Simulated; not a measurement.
`FB(O[SiH3])O[SiH3]` + `O[SiH3]` → `[SiH3]OB(O[SiH3])O[SiH3]` + H–F  (ligand exchange at a B–F bond)

Program: an electronic-structure code. Geometries: PBE0-D4/def2-TZVP. ΔE: electronic, gas phase. CCSD(T)/CBS is the MP2 limit (def2-TZVPP, def2-QZVPP) plus CCSD(T) − MP2 in def2-TZVPP, frozen cores. This one scheme is used for every species. One conformer a species, not always the lowest.

```
                   species  HF/def2-QZVPP energy (Eh)
      `FB(O[SiH3])O[SiH3]`                 -855.65445
                 `O[SiH3]`                 -366.22391
`[SiH3]OB(O[SiH3])O[SiH3]`                -1121.80132
                       H–F                 -100.07004
```

Task: Work out ΔE.

Result: ΔE = (-1121.80132) + (-100.07004) − (-855.65445) − (-366.22391) = 0.00700 Eh = +18.4 kJ/mol. CCSD(T)/CBS gives +1.6 kJ/mol.

Task: What do rigid-rotor, harmonic-oscillator terms from PBE0-D4/def2-TZVP frequencies (298.15 K, 1 bar) make of the CCSD(T)/CBS value? (Best estimate.)

Result: The calculation gave: ΔZPE = -3.0 kJ/mol, ΔH = +1.2 kJ/mol, ΔS = -35 J/(mol·K), ΔG = +11.7 kJ/mol. Modes under 50 cm⁻¹ make the entropy rough.

Largest T1 diagnostic among the species: 0.012.

From BLYP to BHLYP (50 % exact exchange), in def2-TZVPP and without D4, ΔE moves by −6.4 kJ/mol. In def2-TZVPP, CCSD(T) changes the Hartree–Fock value by −15.6 kJ/mol (the triples alone add −2.3 kJ/mol) and MP2 by −17.2 kJ/mol. Leaving LDA and LC-ωPBE aside and taking each functional with its dispersion term where it has one, the values, not all of them listed here, spread over 10.7 kJ/mol, from revPBE-D4 to B2PLYP. LDA lies −8.4 kJ/mol from PBE without D4.

Wall-clock times of runs on species here (2 to 16 atoms): CCSD(T)/def2-QZVPP single point, 0.75 s on 2 threads; PBE0-D4/def2-TZVP vibrational analysis (4 runs), 1.2 s to 4.4 min each on 2 to 4 threads, plus one NVIDIA H100 GPU for one of the runs. They ran on AMD EPYC 7R13 or Intel Xeon Platinum 8259CL (where recorded). Some hosts and some GPUs were shared, so the times are rough. The program was a development build.
